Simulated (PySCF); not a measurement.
## Unknowns

How the numbers were obtained: J: B3LYP/pcJ-1 (spin–dipole term left out of most H,H and C,H couplings), NMR shieldings at PBE0/pcSseg-1/GIAO, coordinates at the GFN2-xTB level, in PySCF 2.14.0 with density-fitted response routines (a single conformation, equivalent nuclei averaged, non-relativistic, no solvent model).

References, each an isolated molecule treated in the same way: TMS for 1H (31.72 ppm), 13C (186.93 ppm). Multiplet labels drop J under 1 Hz and among equivalent protons, and merge close values. Unscaled 3J(H,H) run several per cent high. Where no couplings were computed, multiplicities follow the n + 1 count of equivalent neighbours, and m marks all less simple cases (inequivalent or close neighbours, rings, F or P nearby). Shifts are as computed. Against solution values, carbons near 30 ppm lie about +3 ppm off and those near 130 ppm about +5 ppm. Of 1211 compounds with measured shifts, 218 miss one by over three times the rms of a fit or turn the order of signals round; such compounds aren't used in these exercises. OH and NH positions are gas-phase values without hydrogen bonding to other molecules.

Problem. C$_{7}$H$_{9}$N. 1H NMR (600 MHz, computed): δ 7.54 (m, 1H), 5.72 (m, 1H), 5.71 (m, 1H), 2.17 (s, 3H), 1.98 (s, 3H). 13C{1H} NMR (computed): δ 158.8, 145.3, 124.6, 124.5, 113.0, 20.2, 15.2. What is it?

Solution. SMILES C(=C)/C(C)=C(/C)C#N. Rings plus π bonds: 4 (no ring in the answer). 7 carbon signals for 7 carbons: no two carbons are equivalent. Carbon types of the structure: 3 × C, 1 × CH, 1 × CH2, 2 × CH3, which accounts for all hydrogens. δC 158.8, 113.0: fully substituted alkene carbon; the olefinic region. δC 145.3: alkene CH; as expected for a trigonal carbon in a double bond. δC 124.6: terminal =CH2 carbon; as expected for a trigonal carbon in a double bond. δC 124.5: nitrile carbon; typical of a nitrile.

The shifts were computed for this structure.

Problem. C$_{7}$H$_{9}$N. 1H NMR (600 MHz, computed): δ 7.65 (t, J = 8.6 Hz, 2H), 7.53 (t, J = 8.5 Hz, 1H), 7.48 (d, J = 8.6 Hz, 2H), 3.82 (s, 2H), 0.69 (br s, 2H). 13C{1H} NMR (computed): δ 153.5, 135.0, 132.4, 131.8, 54.6. What is it?

Solution. benzylamine (NCc1ccccc1). Rings plus π bonds: 4 (1 ring in the answer). 5 carbon signals for 7 carbons: some carbons are equivalent by symmetry or fast rotation. Carbon types of the structure: 1 × C, 5 × CH, 1 × CH2, leaving 2 H on heteroatoms. δC 153.5: substituted aromatic carbon. δC 135.0, 132.4, 131.8: aromatic CH; the aromatic region. δC 54.6: sp3 CH2 bonded to N, on an aromatic ring; the inductive effect lowers its shielding. δH 3.82: hydrogen on an sp3 CH2 bonded to N, on an aromatic ring; its carbon carries N, an electronegative neighbour.

The shifts were computed for this structure.

Problem. C$_{5}$H$_{11}$NSi. 1H NMR (500 MHz, computed): δ 4.90 (s, 2H), 2.66 (s, 6H), 2.10 (s, 3H). 13C{1H} NMR (computed): δ 112.5, 84.2, 40.7, 6.0. Identify the compound.

Solution. SMILES CC#C[SiH2]N(C)C. Rings plus π bonds: 2 (no ring in the answer). 4 carbon signals for 5 carbons: some carbons are equivalent by symmetry or fast rotation. Carbon types of the structure: 2 × C, 3 × CH3, leaving 2 H on heteroatoms. δC 112.5, 84.2: alkyne carbon. δC 40.7: methyl carbon bonded to N; the inductive effect lowers its shielding. δC 6.0: propargylic methyl carbon; saturated and bonded to C and H only. δH 2.66: hydrogen on a methyl carbon bonded to N; its carbon carries N, an electronegative neighbour.

The data come from this structure; uniqueness wasn't tested.

Wall times: PBE0/pcSseg-1 NMR shielding (3 runs, 17 to 18 atoms), 19 to 26 s each; B3LYP/pcJ-1 indirect spin-spin coupling (17 atoms), 78 s. They ran on one thread of Arm Neoverse V1 (where recorded). The times give a sense of scale, and aren't a controlled comparison. Some hosts were shared with other jobs, which can slow a run.
